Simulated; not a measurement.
Results of a calculation; reference values are marked as such.
Task: Isoelectronic series with 15 electrons, each ion in its NIST ground configuration. Code: a radial shooting solver on a logarithmic mesh with Libxc functionals. Model: Dirac Kohn-Sham, BLYP, spin-unpolarised, spherical densities, finite nucleus; open shells fill j = l - 1/2 first; Fermi nuclear charge, rms radius of each element as measured or else 0.836 A^(1/3) + 0.57 fm. Total energies (hartree) and mean radii <r> (bohr):

ion    configuration  E (hartree)   3p3/2   3p1/2
P       [Ne] 3s2 3p3   -342.07865   2.389   2.379
V8+     [Ne] 3s2 3p3   -926.57964  0.8723  0.8671
Ga16+   [Ne] 3s2 3p3  -1812.81628  0.5526  0.5470
Ag32+   [Ne] 3s2 3p3  -4528.56444  0.3200  0.3126
Cs40+   [Ne] 3s2 3p3   -6387.5876  0.2640  0.2554
Eu48+   [Ne] 3s2 3p3   -8608.9620  0.2242  0.2145
Au64+   [Ne] 3s2 3p3  -14268.7251  0.1714  0.1591
Fr72+   [Ne] 3s2 3p3  -17801.0166  0.1529  0.1390
Am80+   [Ne] 3s2 3p3  -21894.6989  0.1377  0.1221
Lr88+   [Ne] 3s2 3p3  -26658.7592  0.1250  0.1075

Estimate the row of Lu56+ ([Ne] 3s2 3p3).

Result: E (hartree) -11222.6286; 3p3/2 0.1945; 3p1/2 0.1835.

Time and hardware: 11 timed runs behind this took 0.06 to 0.08 s of wall time each (median 0.07 s), on one thread (processor not recorded).
